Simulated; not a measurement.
Results of a calculation; reference values are marked as such.
Q: These are the eigenvalues of the occupied orbitals of an atom or ion with whole-number occupations (hartree). Code: a radial shooting solver on a logarithmic mesh with Libxc functionals. Model: scalar-relativistic Kohn-Sham, BLYP, spin-polarised, spherical densities, finite nucleus; Fermi nuclear charge, rms radius of each element as measured or else 0.836 A^(1/3) + 0.57 fm.

| orbital | eigenvalue |
|---|---|
| 1s down | -6242.816 |
| 1s up | -6242.816 |
| 2s up | -1242.825 |
| 2s down | -1242.821 |
| 2p up | -963.3093 |
| 2p down | -963.3056 |
| 3s up | -328.5299 |
| 3s down | -328.5286 |
| 3p up | -253.3915 |
| 3p down | -253.3901 |
| 3d up | -203.1592 |
| 3d down | -203.1566 |
| 4s up | -91.12484 |
| 4s down | -91.12162 |
| 4p up | -66.75721 |
| 4p down | -66.75433 |
| 4d up | -47.62029 |
| 4d down | -47.61685 |
| 4f up | -29.17099 |
| 4f down | -29.16772 |
| 5s up | -22.31972 |
| 5s down | -22.31179 |
| 5p up | -14.32731 |
| 5p down | -14.32042 |
| 5d up | -7.53111 |
| 5d down | -7.52436 |
| 6s up | -3.57609 |
| 6s down | -3.54129 |
| 6p up | -1.61656 |
| 6p down | -1.55081 |
| 5f up | -1.31219 |
| 5f down | -1.29489 |
| 7s up | -0.28270 |
| 7s down | -0.22278 |
| 6d up | -0.18278 |

Which element is it, and in what charge state? The configuration may be excited. Open shells, if any, are filled with parallel spins first.

A: Z = 107, bohrium, charge 0: Bh in [Rn] 5f14 6d5 7s2. The list shows which subshells hold electrons but not how many an open one holds; the 1s level, -6242.8 hartree, gives Z - s = 111.7 by -(Z - s)^2/2, which with screening and relativity narrows Z to a few neighbours, and the depths of the outer levels then fix element, charge and occupations together.

Time and hardware: the run behind this took 4.2 s (wall time) on one thread (processor not recorded).
